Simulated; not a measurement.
Results at the PBE0-D4/def2-TZVP geometry: size of the dipole moment (PBE/def2-TZVPP) 1.64 D; HOMO energy (ωB97M-V/def2-TZVPP) -9.52 eV; LUMO energy (B3LYP/def2-TZVPP) -0.68 eV.

Each molecule was computed in one conformer, which needn't be the lowest.

(1) Which molecule gave them?
A. `C[SiH2]SP`
B. `[CH3][GeH]1[SiH2][SiH2]1`
C. `[NH]1[SiH2][GeH2]1`
D. `B[CH2][GaH2]`

Answers

(1) A. The others give `B[CH2][GaH2]`: 1.38, -10.37, -2.40; `[CH3][GeH]1[SiH2][SiH2]1`: 1.08, -8.44, -0.91; `[NH]1[SiH2][GeH2]1`: 0.58, -9.11, -0.87.

B3LYP here is the variant with VWN-RPA as its local correlation; programs differ in this.

Wall-clock times of runs on species here: PBE0-D4/def2-TZVP vibrational analysis (3 runs), 85 s to 1.8 min each. They ran on 2 to 4 threads of Arm Neoverse V1 or Arm Neoverse V2. Shared hosts; development build.
